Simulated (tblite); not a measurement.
C3H9FSi2.
Atom-mapped SMILES: `[F:1]/[CH:2]=[C:3](\[SiH3:4])[CH2:5][SiH3:6]` (hydrogens: H7 on C2; H8, H9, H10 on Si4; H11, H12 on C5; H13, H14, H15 on Si6)

Cartesian coordinates in Å at the GFN2-xTB level; atoms count from 1:
```xyz
15
C3H9FSi2 angstrom
F     -1.7607    2.0421    1.1325
C     -0.6136    1.7288    0.4844
C     -0.4658    0.5666   -0.1310
Si    -1.8942   -0.6765   -0.1213
C      0.8261    0.2367   -0.7988
Si     1.9187   -0.8774    0.3042
H      0.1085    2.5324    0.5536
H     -2.1393   -1.1228    1.2505
H     -3.0858   -0.0387   -0.6806
H     -1.4906   -1.8090   -0.9605
H      0.6292   -0.2764   -1.7405
H      1.3751    1.1517   -1.0332
H      2.2436   -0.1537    1.5338
H      3.1450   -1.1848   -0.4360
H      1.1993   -2.1109    0.6208
```

Method: GFN2-xTB as coded in tblite; computed harmonic values from a numerical Hessian at the method's own geometry, unscaled. The method is semi-empirical: single wavenumbers can be off by several per cent or more. Modes of hydrogen on silicon can be 10 to 20 % off. One conformer, not necessarily the lowest.

Harmonic wavenumbers (cm⁻¹): 39.5, 63.7, 105.2, 120.0, 149.6, 283.3, 295.7, 369.6, 482.9, 504.6, 523.4, 570.3, 598.1, 641.7, 740.9, 767.6, 770.5, 775.7, 780.2, 783.8, 795.9, 800.9, 805.2, 1060.1, 1121.4, 1180.7, 1208.0, 1274.1, 1469.6, 1682.6, 2242.0, 2256.1, 2267.0, 2271.8, 2273.3, 2278.6, 2957.7, 2981.6, 3041.3.

A = 3031, B = 1325, C = 1043 MHz; mass 120.023 u (most abundant isotopes); point group C1, symmetry number 1.

**Question.** What is the zero-point energy?

**Answer.** ½Σν̃ = 21667 cm⁻¹ = 259.20 kJ/mol.

**Question.** What is S at 298.15 K and 1 bar for an ideal gas of classical rigid rotors and harmonic oscillators?

**Answer.** Translation 168.57, rotation 120.21, vibration 118.71: S = 407.5 J/(mol K).

**Question.** And Cp and H(298.15 K) − H(0)?

**Answer.** Cp = 154.27 J/(mol K), of which vibrations give 121.02 (their classical limit is 39 R = 324.3); H(298.15 K) − H(0) = 28.15 kJ/mol without the zero-point energy, 18.24 from vibrations.

**Question.** Which modes carry the vibrational entropy at 298.15 K?

**Answer.** 39.5 cm⁻¹: 22.11; 63.7 cm⁻¹: 18.16; 105.2 cm⁻¹: 14.04; 120.0 cm⁻¹: 12.97; 149.6 cm⁻¹: 11.20; 283.3 cm⁻¹: 6.33 J/(mol K); the other 33 give 33.90 together.

**Question.** What must be added to the electronic energy to get the Gibbs energy at 298.15 K and 1 bar?

**Answer.** ZPE + [H(298.15 K) − H(0)] − T·S = 259.20 + 28.15 − 121.49 = 165.86 kJ/mol.

Hindered rotation and anharmonicity are outside this model. Other conformers, if any are populated, would add a mixing term that is left out. The structure is chiral; the term R ln 2 for an equal mix with its mirror image is left out.

The run took 0.46 s wall on an Arm Neoverse V1 with one thread (shared host). The figure is for the frequency step alone.
